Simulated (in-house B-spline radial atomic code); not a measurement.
The outermost shell (largest non-relativistic mean radius) with and without relativity; Dirac values are averaged over j. Computed with a radial B-spline atomic code at the basis-set limit: non-relativistic Hartree-Fock and Dirac-Hartree-Fock, averages of the configuration (point nuclei without relativity, finite nuclei with it).

```json
{"ion": "Au6+", "configuration": "[Xe] 4f14 5d5", "outermost shell": "5d", "radius non-relativistic (bohr)": "1.2878", "radius Dirac (bohr)": "1.2987", "radius change (%)": "0.84967", "level non-relativistic (eV)": "-96.013", "level Dirac (eV)": "-94.104", "spin-orbit splitting (eV)": "2.2176"}
{"ion": "Hg6+", "configuration": "[Xe] 4f14 5d6", "outermost shell": "?", "radius non-relativistic (bohr)": "?", "radius Dirac (bohr)": "?", "radius change (%)": "?", "level non-relativistic (eV)": "?", "level Dirac (eV)": "?", "spin-orbit splitting (eV)": "?"}
{"ion": "Tl6+", "configuration": "[Xe] 4f14 5d7", "outermost shell": "5d", "radius non-relativistic (bohr)": "1.2152", "radius Dirac (bohr)": "1.2247", "radius change (%)": "0.78235", "level non-relativistic (eV)": "-102.674", "level Dirac (eV)": "-100.62", "spin-orbit splitting (eV)": "2.783"}
{"ion": "Pb6+", "configuration": "[Xe] 4f14 5d8", "outermost shell": "5d", "radius non-relativistic (bohr)": "1.1822", "radius Dirac (bohr)": "1.191", "radius change (%)": "0.74949", "level non-relativistic (eV)": "-106.019", "level Dirac (eV)": "-103.9", "spin-orbit splitting (eV)": "3.0966"}
{"ion": "Bi6+", "configuration": "[Xe] 4f14 5d9", "outermost shell": "5d", "radius non-relativistic (bohr)": "1.1511", "radius Dirac (bohr)": "1.1593", "radius change (%)": "0.71723", "level non-relativistic (eV)": "-109.375", "level Dirac (eV)": "-107.18", "spin-orbit splitting (eV)": "3.4319"}
{"ion": "Po6+", "configuration": "[Xe] 4f14 5d10", "outermost shell": "5d", "radius non-relativistic (bohr)": "1.1221", "radius Dirac (bohr)": "1.1298", "radius change (%)": "0.68569", "level non-relativistic (eV)": "-112.741", "level Dirac (eV)": "-110.48", "spin-orbit splitting (eV)": "3.79"}
{"ion": "At6+", "configuration": "[Xe] 4f14 5d10 6s1", "outermost shell": "6s", "radius non-relativistic (bohr)": "1.9451", "radius Dirac (bohr)": "1.7608", "radius change (%)": "-9.4758", "level non-relativistic (eV)": "-76.846", "level Dirac (eV)": "-85.465", "spin-orbit splitting (eV)": "-"}
{"ion": "Rn6+", "configuration": "[Xe] 4f14 5d10 6s2", "outermost shell": "6s", "radius non-relativistic (bohr)": "1.8854", "radius Dirac (bohr)": "1.7063", "radius change (%)": "-9.4965", "level non-relativistic (eV)": "-79.713", "level Dirac (eV)": "-88.68", "spin-orbit splitting (eV)": "-"}
{"ion": "Fr6+", "configuration": "[Xe] 4f14 5d10 6s2 6p1", "outermost shell": "6p", "radius non-relativistic (bohr)": "1.9851", "radius Dirac (bohr)": "1.9119", "radius change (%)": "-3.6864", "level non-relativistic (eV)": "-73.097", "level Dirac (eV)": "-75.404", "spin-orbit splitting (eV)": "6.8151"}
{"ion": "Ra6+", "configuration": "[Xe] 4f14 5d10 6s2 6p2", "outermost shell": "?", "radius non-relativistic (bohr)": "?", "radius Dirac (bohr)": "?", "radius change (%)": "?", "level non-relativistic (eV)": "?", "level Dirac (eV)": "?", "spin-orbit splitting (eV)": "?"}
{"ion": "Ac6+", "configuration": "[Xe] 4f14 5d10 6s2 6p3", "outermost shell": "6p", "radius non-relativistic (bohr)": "1.855", "radius Dirac (bohr)": "1.7856", "radius change (%)": "-3.7425", "level non-relativistic (eV)": "-79.741", "level Dirac (eV)": "-82.348", "spin-orbit splitting (eV)": "8.7303"}
{"ion": "Th6+", "configuration": "[Xe] 4f14 5d10 6s2 6p4", "outermost shell": "6p", "radius non-relativistic (bohr)": "1.7972", "radius Dirac (bohr)": "1.7293", "radius change (%)": "-3.7805", "level non-relativistic (eV)": "-83.094", "level Dirac (eV)": "-85.868", "spin-orbit splitting (eV)": "9.8069"}
{"ion": "Pa6+", "configuration": "[Xe] 4f14 5d10 6s2 6p5", "outermost shell": "?", "radius non-relativistic (bohr)": "?", "radius Dirac (bohr)": "?", "radius change (%)": "?", "level non-relativistic (eV)": "?", "level Dirac (eV)": "?", "spin-orbit splitting (eV)": "?"}
{"ion": "U6+", "configuration": "[Xe] 4f14 5d10 6s2 6p6", "outermost shell": "6p", "radius non-relativistic (bohr)": "1.6944", "radius Dirac (bohr)": "1.6289", "radius change (%)": "-3.8683", "level non-relativistic (eV)": "-89.865", "level Dirac (eV)": "-93.012", "spin-orbit splitting (eV)": "12.222"}
{"ion": "Np6+", "configuration": "[Rn] 5f1", "outermost shell": "6p", "radius non-relativistic (bohr)": "1.6665", "radius Dirac (bohr)": "1.5971", "radius change (%)": "-4.1671", "level non-relativistic (eV)": "-91.460", "level Dirac (eV)": "-95.081", "spin-orbit splitting (eV)": "13.125"}
```

Question: Fill in the row of Hg6+.

Answer: outermost shell: 5d; radius non-relativistic (bohr): 1.2503; radius Dirac (bohr): 1.2605; radius change (%): 0.81575; level non-relativistic (eV): -99.339; level Dirac (eV): -97.36; spin-orbit splitting (eV): 2.4903.

Question: Fill in the row of Ra6+.

Answer: outermost shell: 6p; radius non-relativistic (bohr): 1.9174; radius Dirac (bohr): 1.8463; radius change (%): -3.7108; level non-relativistic (eV): -76.410; level Dirac (eV): -78.861; spin-orbit splitting (eV): 7.7343.

Question: Fill in the row of Pa6+.

Answer: outermost shell: 6p; radius non-relativistic (bohr): 1.7435; radius Dirac (bohr): 1.6768; radius change (%): -3.8236; level non-relativistic (eV): -86.468; level Dirac (eV): -89.422; spin-orbit splitting (eV): 10.969.

Question: Which member changes most?

Answer: Radon (Rn6+): its 6s shell contracts by 9.5 %.

Cost: 30 timed runs behind this took 0.09 to 2.6 s of wall time each (median 0.72 s), on one thread (processor not recorded).
